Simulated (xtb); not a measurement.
Here is a job for xtb.
```
$ xtb mol.xyz --gfn 2 --chrg -1 --opt vtight --json

# file mol.xyz
5

C     -0.33193503     0.03878227    -0.00720670
C      0.77570488    -0.56424782    -0.03838525
F     -1.52599055    -0.66610662     0.06122206
H     -0.62782642     1.12384943     0.02097912
H      1.66728387     0.08605976    -0.03436417
```

**Question.** Give the total energy at the end of the optimisation at the level GFN2-xTB run with xtb.

**Answer.** -10.1001 Eh

**Question.** What is the computed HOMO-LUMO gap (GFN2-xTB)?

**Answer.** 4.26 eV
